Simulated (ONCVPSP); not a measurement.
# copper: ONCV pseudisation with BLYP, scalar-relativistic reference atom.

```json
{"Element": "copper (Cu)", "Generator": "ONCVPSP 4.0.1", "Type": "optimised norm-conserving Vanderbilt (ONCV)", "Functional": "BLYP", "Relativity": "scalar-relativistic", "Frozen core": "[Ne]", "Valence charge": "19", "Reference configuration": "3s2 3p6 3d9 (charge +2)", "Partial waves": "3s: rc 0.75 bohr, ncon 5, nbas 9, qcut 10.7 1/bohr, 2 projectors, debl 1.4 Ha; 3p: rc 1.15 bohr, ncon 4, nbas 6, qcut 14.4 1/bohr, 2 projectors, debl 3.6 Ha; 3d: rc 1.10 bohr, ncon 4, nbas 9, qcut 16.7 1/bohr, 2 projectors, debl 2.6 Ha", "Local potential": "polynomial inside 0.55 bohr (lpopt 2, dvloc0 1 Ha)", "Core correction": "Teter function, fcfact 5.5, rcfact 1.5"}
```

All-electron outer shells of the reference configuration (BLYP, scalar-relativistic, ld1.x):

```tsv
shell	level (eV)	outermost node (bohr)	outermost maximum (bohr)
3s	-140.13	0.29	0.61
3p	-97.54	0.26	0.62
3d	-29.66	–	0.60
```

(1) Does this generation succeed?

Answers

(1) No. ONCVPSP 4.0.1 stopped with "test_data: must have ncon+3 <= nbas <= ncon+5, l= 1": the input breaks a rule of the program on the basis size: nbas must lie between ncon + 3 and ncon + 5.

The ONCVPSP run behind this lasted 0.01 s of wall time on one thread (processor not recorded).
